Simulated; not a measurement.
Species: Sm2+. Configuration: [Xe] 4f6.

Method: Dirac Kohn-Sham, PBE, spin-unpolarised, spherical densities, point nucleus; open shells fill j = l - 1/2 first; computed with a radial shooting solver on a logarithmic mesh with Libxc functionals.

Energy parts (hartree):
| part | energy |
|---|---|
| total | -10433.9483 |
| kinetic | 11315.0157 |
| electron-nucleus | -25539.2962 |
| Hartree | 4026.4464 |
| exchange-correlation | -236.1141 |

Orbitals (lengths in bohr, moments of r in powers of bohr; r(90%) holds 90 % of the orbital's charge):
[
 {"orbital": "1s1/2", "occ.": "2", "eigenvalue (hartree)": "-1714.239", "r(90%)": "0.0411"},
 {"orbital": "2s1/2", "occ.": "2", "eigenvalue (hartree)": "-280.3782", "r(90%)": "0.150"},
 {"orbital": "2p1/2", "occ.": "2", "eigenvalue (hartree)": "-265.7635", "r(90%)": "0.133"},
 {"orbital": "2p3/2", "occ.": "4", "eigenvalue (hartree)": "-243.6080", "r(90%)": "0.142"},
 {"orbital": "3s1/2", "occ.": "2", "eigenvalue (hartree)": "-61.79129", "r(90%)": "0.374"},
 {"orbital": "3p1/2", "occ.": "2", "eigenvalue (hartree)": "-55.50675", "r(90%)": "0.367"},
 {"orbital": "3p3/2", "occ.": "4", "eigenvalue (hartree)": "-51.02050", "r(90%)": "0.385"},
 {"orbital": "3d3/2", "occ.": "4", "eigenvalue (hartree)": "-40.13094", "r(90%)": "0.357"},
 {"orbital": "3d5/2", "occ.": "6", "eigenvalue (hartree)": "-39.15663", "r(90%)": "0.362"},
 {"orbital": "4s1/2", "occ.": "2", "eigenvalue (hartree)": "-12.65891", "r(90%)": "0.832"},
 {"orbital": "4p1/2", "occ.": "2", "eigenvalue (hartree)": "-10.25039", "r(90%)": "0.864"},
 {"orbital": "4p3/2", "occ.": "4", "eigenvalue (hartree)": "-9.26664", "r(90%)": "0.906"},
 {"orbital": "4d3/2", "occ.": "4", "eigenvalue (hartree)": "-5.30627", "r(90%)": "1.00"},
 {"orbital": "4d5/2", "occ.": "6", "eigenvalue (hartree)": "-5.13067", "r(90%)": "1.02"},
 {"orbital": "4f5/2", "occ.": "6", "eigenvalue (hartree)": "-0.58065", "r(90%)": "1.74"},
 {"orbital": "4f7/2", "occ.": "0", "eigenvalue (hartree)": "-0.56076", "r(90%)": "1.78"},
 {"orbital": "5s1/2", "occ.": "2", "eigenvalue (hartree)": "-2.07588", "r(90%)": "2.03"},
 {"orbital": "5p1/2", "occ.": "2", "eigenvalue (hartree)": "-1.43145", "r(90%)": "2.32"},
 {"orbital": "5p3/2", "occ.": "4", "eigenvalue (hartree)": "-1.30084", "r(90%)": "2.46"},
 {"orbital": "5d3/2", "occ.": "0", "eigenvalue (hartree)": "-0.50551", "r(90%)": "3.88"},
 {"orbital": "5d5/2", "occ.": "0", "eigenvalue (hartree)": "-0.49529", "r(90%)": "3.95"},
 {"orbital": "6s1/2", "occ.": "0", "eigenvalue (hartree)": "-0.50562", "r(90%)": "5.08"}
]

The highest occupied level is 4f5/2 at -15.800 eV. The density falls to 0.001 e/bohr^3 at r = 3.53 bohr. For comparison, the ionisation energy in NIST's Atomic Spectra Database is 23.6 eV (semi-empirical). In exact Kohn-Sham theory the highest level is minus the ionisation energy, but local and semilocal functionals leave it too shallow, through self-interaction and a potential that decays too fast; potentials with the right tail come closer.

Run on one thread of a shared host, so times are rough (Arm Neoverse V2): 0.16 s of CPU time, 0.16 s wall, 14 iterations on 2587 mesh points.

Beside tabulated values, note that spin-unpolarised runs miss the spin-polarisation part of the exchange energy of open shells.
